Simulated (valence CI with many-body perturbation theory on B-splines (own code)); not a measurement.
**Ds XCVI: electric-dipole lines**

Level of theory: configuration interaction combined with many-body perturbation theory (CI+MBPT): five valence electrons over a frozen Dirac-Fock core [Ne], radial functions for each j: 9 s, 9 p, 8 d, 6 f, 3 g, 1 h, with the one-electron correlation potential Σ1 (screened to all orders), the two-electron term Σ2, the three-electron term Σ3, Breit, model QED; selected single and double excitations, second order for the rest (own B-spline code, finite nucleus).

No measured spectrum was set against this ion. As an estimate, large intervals hold to a few tenths of a per cent, small ones and those within an open d or f shell to about a per cent. Among the levels kept, up to 620 cm⁻¹ of a level comes from second order outside the variational space, and about a tenth of that is noise between levels of different J, which matters for small intervals.

Lines 151 to 200 of 223 in falling wavelength, among levels below 4127.3 eV, chosen from the strongest by gf and those to the six lowest levels. Wavelengths and rates use the calculated energies. Electric multipoles are in the length gauge, E1 and E2 with the static RPA response of the core. Weak lines are less certain than strong ones. Lines between different terms over intervals too small for the method are left out, as are lines whose strength nearly cancels. The highest levels of a list are the least certain.

Levels are named by their leading jj configuration (3d3/2^4 stands for four electrons in 3d with j = 3/2), which in mixed levels can hold well under half, so a name can repeat and another be missing. Letters in brackets count levels of one name in rising energy.

```tsv
λ vac (Å)	Upper	Lower	A (s⁻¹)	S (a.u.) with core polarisation	S without
13.18	(3s^2 3p1/2 3d3/2 3d5/2) J=3/2 [a]	(3s^2 3p1/2 3p3/2 3d3/2) J=3/2 [a]	4.37e+11	1.98e-03	1.99e-03
12.99	(3s^2 3p1/2 3d3/2 3d5/2) J=5/2 [a]	(3s 3p1/2^2 3p3/2^2) J=5/2	9.65e+10	6.26e-04	6.32e-04
12.98	(3s^2 3p1/2 3p3/2 3d5/2) J=3/2 [b]	(3s^2 3p1/2 3p3/2^2) J=3/2	2.13e+09	9.18e-06	9.24e-06
12.96	(3s^2 3p1/2 3d3/2 3d5/2) J=7/2 [a]	(3s 3p1/2^2 3p3/2^2) J=5/2	1.45e+11	1.24e-03	1.25e-03
12.93	(3s^2 3p1/2 3p3/2 3d5/2) J=1/2	(3s^2 3p1/2 3p3/2^2) J=3/2	3.56e+11	7.61e-04	7.67e-04
12.81	(3s 3p1/2^2 3p3/2 3d5/2) J=3/2 [b]	(3s 3p1/2^2 3p3/2^2) J=5/2	1.46e+11	6.05e-04	6.09e-04
11.59	(3s 3p1/2^2 3d3/2^2) J=3/2	(3s^2 3p1/2 3p3/2^2) J=1/2	2.00e+07	6.15e-08	6.19e-08
11.30	(3s 3p1/2^2 3d3/2^2) J=3/2	(3s^2 3p1/2 3p3/2^2) J=5/2	4.06e+07	1.16e-07	1.17e-07
11.14	(3s 3p1/2^2 3d3/2^2) J=3/2	(3s^2 3p1/2 3p3/2^2) J=3/2	1.98e+06	5.39e-09	5.41e-09
11.12	(3s 3p1/2^2 3d3/2^2) J=5/2	(3s^2 3p1/2 3p3/2^2) J=5/2	3.48e+07	1.42e-07	1.43e-07
11.02	(3s 3p1/2^2 3d3/2^2) J=1/2	(3s^2 3p1/2 3p3/2^2) J=1/2	7.04e+06	9.29e-09	9.34e-09
10.96	(3s 3p1/2^2 3d3/2^2) J=5/2	(3s^2 3p1/2 3p3/2^2) J=3/2	2.03e+08	7.93e-07	7.99e-07
10.61	(3s 3p1/2^2 3d3/2^2) J=1/2	(3s^2 3p1/2 3p3/2^2) J=3/2	7.11e+07	8.37e-08	8.45e-08
7.062	(3s^2 3p1/2 3p3/2^2) J=3/2	(3s^2 3p1/2^2 3d5/2) J=5/2	3.39e+07	2.36e-08	2.42e-08
6.998	(3s^2 3p1/2 3p3/2^2) J=5/2	(3s^2 3p1/2^2 3d5/2) J=5/2	2.32e+09	2.36e-06	2.39e-06
5.437	(3s^2 3p1/2 3p3/2^2) J=3/2	(3s^2 3p1/2^2 3d3/2) J=3/2	8.55e+07	2.71e-08	2.70e-08
5.399	(3s^2 3p1/2 3p3/2^2) J=5/2	(3s^2 3p1/2^2 3d3/2) J=3/2	5.48e+10	2.55e-05	2.58e-05
5.336	(3s^2 3p1/2 3p3/2^2) J=1/2	(3s^2 3p1/2^2 3d3/2) J=3/2	6.15e+09	9.22e-07	9.31e-07
5.019	(3s 3p1/2^2 3p3/2 3d3/2) J=5/2 [a]	(3s^2 3p1/2^2 3d5/2) J=5/2	8.11e+08	3.04e-07	3.03e-07
5.014	(3s 3p1/2^2 3p3/2 3d3/2) J=3/2 [a]	(3s^2 3p1/2^2 3d5/2) J=5/2	1.63e+09	4.04e-07	4.10e-07
4.980	(3s 3p1/2^2 3p3/2 3d3/2) J=7/2	(3s^2 3p1/2^2 3d5/2) J=5/2	2.19e+11	1.07e-04	1.08e-04
4.933	(3s 3p1/2^2 3p3/2 3d3/2) J=3/2 [b]	(3s^2 3p1/2^2 3d5/2) J=5/2	2.35e+10	5.57e-06	5.62e-06
4.931	(3s^2 3p1/2 3d3/2^2) J=5/2	(3s^2 3p1/2^2 3d5/2) J=5/2	2.40e+10	8.51e-06	8.60e-06
4.841	(3s 3p1/2^2 3p3/2 3d3/2) J=5/2 [b]	(3s^2 3p1/2^2 3d5/2) J=5/2	1.33e+10	4.45e-06	4.50e-06
4.698	(3s^2 3p1/2 3d3/2^2) J=3/2	(3s^2 3p1/2^2 3d5/2) J=5/2	2.46e+10	5.03e-06	5.09e-06
4.139	(3s 3p1/2^2 3p3/2 3d3/2) J=5/2 [a]	(3s^2 3p1/2^2 3d3/2) J=3/2	4.67e+11	9.82e-05	9.93e-05
4.136	(3s 3p1/2^2 3p3/2 3d3/2) J=3/2 [a]	(3s^2 3p1/2^2 3d3/2) J=3/2	2.97e+12	4.15e-04	4.18e-04
4.134	(3s 3p1/2^2 3p3/2 3d5/2) J=5/2	(3s^2 3p1/2^2 3d5/2) J=5/2	1.05e+13	2.19e-03	2.21e-03
4.131	(3s 3p1/2^2 3p3/2^2) J=5/2	(3s^2 3p1/2^2 3p3/2) J=3/2	1.41e+13	2.95e-03	2.98e-03
4.128	(3s 3p1/2^2 3p3/2 3d3/2) J=1/2 [a]	(3s^2 3p1/2^2 3d3/2) J=3/2	4.94e+11	3.43e-05	3.47e-05
4.118	(3s 3p1/2^2 3p3/2 3d5/2) J=7/2 [a]	(3s^2 3p1/2^2 3d5/2) J=5/2	1.39e+12	3.83e-04	3.86e-04
4.107	(3s 3p1/2^2 3p3/2 3d5/2) J=3/2 [a]	(3s^2 3p1/2^2 3d5/2) J=5/2	7.35e+12	1.01e-03	1.01e-03
4.092	(3s 3p1/2^2 3p3/2 3d5/2) J=7/2 [b]	(3s^2 3p1/2^2 3d5/2) J=5/2	3.48e+13	9.42e-03	9.51e-03
4.088	(3s^2 3p1/2 3p3/2 3d3/2) J=3/2 [a]	(3s^2 3p1/2^2 3p3/2) J=3/2	1.23e+13	1.67e-03	1.68e-03
4.081	(3s 3p1/2^2 3p3/2 3d3/2) J=3/2 [b]	(3s^2 3p1/2^2 3d3/2) J=3/2	1.69e+13	2.26e-03	2.28e-03
4.080	(3s^2 3p1/2 3d3/2^2) J=5/2	(3s^2 3p1/2^2 3d3/2) J=3/2	8.67e+12	1.74e-03	1.76e-03
4.073	(3s^2 3p1/2 3p3/2 3d3/2) J=5/2 [a]	(3s^2 3p1/2^2 3p3/2) J=3/2	6.12e+10	1.22e-05	1.23e-05
4.073	(3s^2 3p1/2 3d3/2 3d5/2) J=5/2 [a]	(3s^2 3p1/2^2 3d5/2) J=5/2	9.09e+11	1.82e-04	1.83e-04
4.070	(3s^2 3p1/2 3p3/2 3d3/2) J=1/2 [a]	(3s^2 3p1/2^2 3p3/2) J=3/2	1.39e+13	9.27e-04	9.36e-04
4.070	(3s^2 3p1/2 3d3/2 3d5/2) J=7/2 [a]	(3s^2 3p1/2^2 3d5/2) J=5/2	3.84e+12	1.02e-03	1.03e-03
4.058	(3s^2 3p1/2 3p3/2 3d3/2) J=1/2 [b]	(3s^2 3p1/2^2 3p3/2) J=3/2	4.89e+12	3.23e-04	3.25e-04
4.056	(3s^2 3p1/2 3p3/2 3d3/2) J=3/2 [b]	(3s^2 3p1/2^2 3p3/2) J=3/2	1.63e+13	2.15e-03	2.17e-03
4.055	(3s 3p1/2^2 3p3/2 3d5/2) J=3/2 [b]	(3s^2 3p1/2^2 3d5/2) J=5/2	1.98e+13	2.60e-03	2.63e-03
4.052	(3s 3p1/2^2 3p3/2 3d3/2) J=1/2 [b]	(3s^2 3p1/2^2 3d3/2) J=3/2	4.30e+13	2.83e-03	2.85e-03
4.052	(3s^2 3p1/2 3d3/2 3d5/2) J=5/2 [b]	(3s^2 3p1/2^2 3d5/2) J=5/2	9.69e+12	1.91e-03	1.93e-03
4.049	(3s^2 3p1/2 3d3/2 3d5/2) J=3/2 [a]	(3s^2 3p1/2^2 3d5/2) J=5/2	3.24e+12	4.25e-04	4.29e-04
4.018	(3s 3p1/2^2 3p3/2 3d3/2) J=5/2 [b]	(3s^2 3p1/2^2 3d3/2) J=3/2	1.72e+14	3.30e-02	3.34e-02
3.972	(3s^2 3p1/2 3p3/2 3d3/2) J=5/2 [b]	(3s^2 3p1/2^2 3p3/2) J=3/2	1.50e+14	2.79e-02	2.82e-02
3.946	(3s^2 3p1/2 3d3/2 3d5/2) J=5/2 [c]	(3s^2 3p1/2^2 3d5/2) J=5/2	2.66e+14	4.84e-02	4.89e-02
3.944	(3s^2 3p1/2 3d3/2 3d5/2) J=7/2 [b]	(3s^2 3p1/2^2 3d5/2) J=5/2	2.32e+14	5.61e-02	5.67e-02
```

The run behind this needed 2.8 min of wall time on one thread of Arm Neoverse V1. The host was shared with other jobs.
